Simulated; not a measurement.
trans-NiH2(NCMe)2 (C4H8N2Ni). Charge 0, multiplicity 1. Geometry PBE0-D4/def2-SVP.

```xyz
15

C     2.620   -1.341    0.019
C     3.910   -1.999    0.028
C    -2.620    1.341   -0.020
C    -3.909    2.002   -0.029
N     1.591   -0.815    0.011
N    -1.592    0.814   -0.011
Ni   -0.001   -0.001    0.000
H     0.611    1.183   -0.743
H     3.979   -2.695   -0.822
H     4.042   -2.571    0.958
H     4.721   -1.262   -0.056
H    -0.612   -1.186    0.743
H    -4.040    2.576    0.900
H    -4.720    1.262   -0.100
H    -3.982    2.693   -0.881
```

At HF/def2-TZVP the restricted singlet is unstable: a solution with broken spin symmetry lies lower. The restricted singlet is unstable towards broken spin symmetry in Hartree–Fock (as tested in another run); at PBE-D4/def2-SVP, BLYP-D4/def2-TZVP, PBE0-D4/def2-TZVP, CAM-B3LYP-D4/def2-TZVP this wasn't settled. No other spin state of charge 0 was run. Another isomer (singlet) lies 0.35 eV lower at PBE0-D4/def2-TZVP; other spin states weren't run for this one.

Task: Estimate the orbital energies around the gap (eV) with HF/def2-TZVP, PBE-D4/def2-SVP, BLYP-D4/def2-TZVP, PBE0-D4/def2-TZVP, CAM-B3LYP-D4/def2-TZVP.

Result: 
```tsv
orbital	HF/def2-TZVP	PBE-D4/def2-SVP	BLYP-D4/def2-TZVP	PBE0-D4/def2-TZVP	CAM-B3LYP-D4/def2-TZVP
HOMO−5	-13.20	-7.08	-7.15	-8.24	-9.71
HOMO−4	-12.66	-4.68	-4.90	-6.83	-8.26
HOMO−3	-12.42	-4.35	-4.37	-6.18	-7.62
HOMO−2	-12.09	-4.15	-4.34	-6.08	-7.47
HOMO−1	-9.59	-3.61	-4.08	-5.60	-7.02
HOMO	-7.53	-3.55	-3.81	-5.24	-6.43
LUMO	2.96	-0.92	-0.94	-0.05	1.07
LUMO+1	3.15	-0.64	-0.80	0.45	1.29
LUMO+2	3.85	-0.16	-0.22	0.69	1.55
LUMO+3	4.38	-0.10	-0.18	0.72	1.82
LUMO+4	4.38	-0.07	-0.14	0.77	1.85
LUMO+5	4.45	0.73	0.05	0.85	1.92
```

Cost: 5 timed runs behind this (inputs of 15 atoms) took 2 to 7.5 s of wall time each (median 5 s), on 4 threads of Arm Neoverse V1. For example: PBE-D4/def2-SVP single point, 2 s; BLYP-D4/def2-TZVP single point, 3.8 s; CAM-B3LYP-D4/def2-TZVP single point, 7.5 s; PBE0-D4/def2-TZVP single point, 7.5 s. Launch command: `dft run in.yaml --threads 4 --pin off --events-out ev --progress --plain --max-ram 4787MiB`. The times give a sense of scale, and aren't a controlled comparison. The hosts were shared with other jobs. The program was a development build.
